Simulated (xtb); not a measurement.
xtb input (GFN1-xTB):

```bash
xtb mol.xyz --gfn 1 --sp --chrg -1 --uhf 0
```
mol.xyz:
```
7

F      1.86634897     0.73467285     0.09414465
C      1.06687628    -0.28632079    -0.56969637
C     -0.28987229    -0.14691123    -0.08185120
F     -0.54503482    -0.17261334     1.33522460
F     -1.08498213    -1.16310657    -0.54379500
F     -0.91560871     1.02836842    -0.42840379
H      1.45146609    -1.24650024    -0.20524886
```

Output:

```
-----------------------------------------------------------
     |                   =====================                   |
     |                           x T B                           |
     |                   =====================                   |
     |                         S. Grimme                         |
     |          Mulliken Center for Theoretical Chemistry        |
     |                    University of Bonn                     |
      -----------------------------------------------------------

   xtb is free software: you can redistribute it and/or modify it under
   the terms of the GNU Lesser General Public License as published by
   the Free Software Foundation, either version 3 of the License, or
   (at your option) any later version.

   xtb is distributed in the hope that it will be useful,
   but WITHOUT ANY WARRANTY; without even the implied warranty of
   MERCHANTABILITY or FITNESS FOR A PARTICULAR PURPOSE.  See the
   GNU Lesser General Public License for more details.

   Cite this work as:
   * C. Bannwarth, E. Caldeweyher, S. Ehlert, A. Hansen, P. Pracht,
     J. Seibert, S. Spicher, S. Grimme, WIREs Comput. Mol. Sci., 2020, 11,
     e01493. DOI: 10.1002/wcms.1493

   for GFN2-xTB:
   * C. Bannwarth, S. Ehlert and S. Grimme., J. Chem. Theory Comput., 2019,
     15, 1652-1671. DOI: 10.1021/acs.jctc.8b01176
   for GFN1-xTB:
   * S. Grimme, C. Bannwarth, P. Shushkov, J. Chem. Theory Comput., 2017,
     13, 1989-2009. DOI: 10.1021/acs.jctc.7b00118
   for GFN0-xTB:
   * P. Pracht, E. Caldeweyher, S. Ehlert, S. Grimme, ChemRxiv, 2019, preprint.
     DOI: 10.26434/chemrxiv.8326202.v1
   for GFN-FF:
   * S. Spicher and S. Grimme, Angew. Chem. Int. Ed., 2020, 59, 15665-15673.
     DOI: 10.1002/anie.202004239

   for ALPB and GBSA implicit solvation:
   * S. Ehlert, M. Stahn, S. Spicher, S. Grimme, J. Chem. Theory Comput.,
     2021, 17, 4250-4261. DOI: 10.1021/acs.jctc.1c00471

   for ddCOSMO and CPCM-X implicit solvation:
   * M. Stahn, S. Ehlert, S. Grimme, J. Phys. Chem. A,
     2023, XX, XXXX-XXXX. DOI: 10.1021/acs.jpca.3c04382

   for DFT-D4:
   * E. Caldeweyher, C. Bannwarth and S. Grimme, J. Chem. Phys., 2017,
     147, 034112. DOI: 10.1063/1.4993215
   * E. Caldeweyher, S. Ehlert, A. Hansen, H. Neugebauer, S. Spicher,
     C. Bannwarth and S. Grimme, J. Chem. Phys., 2019, 150, 154122.
     DOI: 10.1063/1.5090222
   * E. Caldeweyher, J.-M. Mewes, S. Ehlert and S. Grimme, Phys. Chem. Chem. Phys.
     2020, 22, 8499-8512. DOI: 10.1039/D0CP00502A

   for sTDA-xTB:
   * S. Grimme and C. Bannwarth, J. Chem. Phys., 2016, 145, 054103.
     DOI: 10.1063/1.4959605

   in the mass-spec context:
   * V. Asgeirsson, C. Bauer and S. Grimme, Chem. Sci., 2017, 8, 4879.
[...]
        21                          0.1234549               3.3594
        22                          0.1478917               4.0243
        23                          0.1827413               4.9726
        24                          0.2573959               7.0041
       ...                                ...                  ...
        26                          0.5639436              15.3457
      -------------------------------------------------------------
                  HL-Gap            0.2364823 Eh            6.4350 eV
             Fermi-level           -0.0282609 Eh           -0.7690 eV

 SCC (total)                   0 d,  0 h,  0 min,  0.004 sec
 SCC setup                      ...        0 min,  0.000 sec (  1.564%)
 Dispersion                     ...        0 min,  0.000 sec (  0.754%)
 classical contributions        ...        0 min,  0.000 sec (  0.292%)
 integral evaluation            ...        0 min,  0.001 sec ( 25.838%)
 iterations                     ...        0 min,  0.001 sec ( 26.274%)
 molecular gradient             ...        0 min,  0.002 sec ( 43.287%)
 printout                       ...        0 min,  0.000 sec (  1.832%)

         :::::::::::::::::::::::::::::::::::::::::::::::::::::
         ::                     SUMMARY                     ::
         :::::::::::::::::::::::::::::::::::::::::::::::::::::
         :: total energy             -25.536200987527 Eh    ::
         :: gradient norm              0.017352263562 Eh/a0 ::
         :: HOMO-LUMO gap              6.435009660956 eV    ::
         ::.................................................::
         :: SCC energy               -25.591959389505 Eh    ::
         :: -> electrostatic           0.197458259076 Eh    ::
         :: repulsion energy           0.057184140374 Eh    ::
         :: dispersion energy         -0.001425738396 Eh    ::
         :: halogen bond corr.         0.000000000000 Eh    ::
         :: add. restraining           0.000000000000 Eh    ::
         :: total charge              -1.000000000000 e     ::
         :::::::::::::::::::::::::::::::::::::::::::::::::::::

           -------------------------------------------------
          |                Property Printout                |
           -------------------------------------------------

    * Orbital Energies and Occupations

         #    Occupation            Energy/Eh            Energy/eV
      -------------------------------------------------------------
         1        2.0000           -0.6757656             -18.3885
       ...           ...                  ...                  ...
         7        2.0000           -0.4150775             -11.2948
         8        2.0000           -0.4088820             -11.1262
         9        2.0000           -0.3609194              -9.8211
        10        2.0000           -0.3593113              -9.7774
        11        2.0000           -0.3478969              -9.4668
        12        2.0000           -0.3426075              -9.3228
        13        2.0000           -0.3246746              -8.8348
        14        2.0000           -0.3202950              -8.7157
        15        2.0000           -0.3134205              -8.5286
        16        2.0000           -0.3057916              -8.3210
        17        2.0000           -0.2857117              -7.7746
        18        2.0000           -0.2504434              -6.8149
        19        2.0000           -0.1465020              -3.9865 (HOMO)
        20                          0.0899802               2.4485 (LUMO)
        21                          0.1234549               3.3594
Note: The following floating-point exceptions are signalling: IEEE_DENORMAL
normal termination of xtb
        22                          0.1478917               4.0243
        23                          0.1827413               4.9726
        24                          0.2573959               7.0041
        25                          0.4613750              12.5547
        26                          0.5639436              15.3457
      -------------------------------------------------------------
                  HL-Gap            0.2364823 Eh            6.4350 eV
             Fermi-level           -0.0282609 Eh           -0.7690 eV

  Mulliken/CM5 charges         n(s)   n(p)   n(d)
     1F    -0.38090 -0.40077   1.870  5.511  0.000
     2C    -0.21074 -0.23955   1.174  3.037  0.000
     3C     0.61750  0.66400   1.068  2.314  0.000
     4F    -0.35917 -0.37564   1.868  5.491  0.000
     5F    -0.31665 -0.33687   1.839  5.477  0.000
     6F    -0.31220 -0.33098   1.841  5.472  0.000
     7H    -0.03783  0.01982   1.038  0.000  0.000

Wiberg/Mayer (AO) data.
largest (>0.10) Wiberg bond orders for each atom

 ---------------------------------------------------------------------------
     #   Z sym  total        # sym  WBO       # sym  WBO       # sym  WBO
 ---------------------------------------------------------------------------
     1   9 F    0.888 --     2 C    0.834
     2   6 C    3.044 --     3 C    1.096     7 H    0.991     1 F    0.834
     3   6 C    3.665 --     2 C    1.096     5 F    0.882     6 F    0.879
                             4 F    0.781
     4   9 F    0.937 --     3 C    0.781
     5   9 F    0.990 --     3 C    0.882
     6   9 F    0.993 --     3 C    0.879
     7   1 H    1.043 --     2 C    0.991
 ---------------------------------------------------------------------------

Topologies differ in total number of bonds
Writing topology from bond orders to xtbtopo.mol

 dipole moment from electron density (au)
     X       Y       Z
  -0.8722  -0.4059   0.3189  total (Debye):    2.576

           -------------------------------------------------
          | TOTAL ENERGY              -25.536200987527 Eh   |
          | GRADIENT NORM               0.017352263562 Eh/α |
          | HOMO-LUMO GAP               6.435009660956 eV   |
           -------------------------------------------------

------------------------------------------------------------------------
------------------------------------------------------------------------
 total:
 SCF:
```
